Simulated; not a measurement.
Values are calculated unless marked as measured or tabulated.
All-electron atom: Fr41+ in [Kr] 4d10.

Code: a radial shooting solver on a logarithmic mesh with Libxc functionals. Model: Dirac Kohn-Sham, PBE, spin-unpolarised, spherical densities, point nucleus.

Energy parts (eV):
part                       energy
total                  -634343.79
kinetic                 762178.38
electron-nucleus      -1537358.66
Hartree                 150643.99
exchange-correlation     -9807.50

Orbitals (lengths in bohr, moments of r in powers of bohr; <r^-3> diverges for s and p1/2):
| orbital | occ. | eigenvalue (eV) | <r^-3> |
|---|---|---|---|
| 1s1/2 | 2 | -102977.6 | - |
| 2s1/2 | 2 | -20266.99 | - |
| 2p1/2 | 2 | -19566.86 | - |
| 2p3/2 | 4 | -16657.94 | 28860 |
| 3s1/2 | 2 | -6318.047 | - |
| 3p1/2 | 2 | -6005.657 | - |
| 3p3/2 | 4 | -5336.042 | 7112 |
| 3d3/2 | 4 | -4838.302 | 1251 |
| 3d5/2 | 6 | -4698.841 | 994.5 |
| 4s1/2 | 2 | -2687.691 | - |
| 4p1/2 | 2 | -2549.602 | - |
| 4p3/2 | 4 | -2347.066 | 2211 |
| 4d3/2 | 4 | -2129.211 | 380.4 |
| 4d5/2 | 6 | -2088.038 | 298.2 |

The highest occupied level is 4d5/2 at -2088.0 eV. For comparison, the ionisation energy in NIST's Atomic Spectra Database is 2119 eV (theoretical). In exact Kohn-Sham theory the highest level is minus the ionisation energy, but local and semilocal functionals leave it too shallow, through self-interaction and a potential that decays too fast; potentials with the right tail come closer.

The calculation behind this needed 0.1 s of wall time on one thread (processor not recorded).
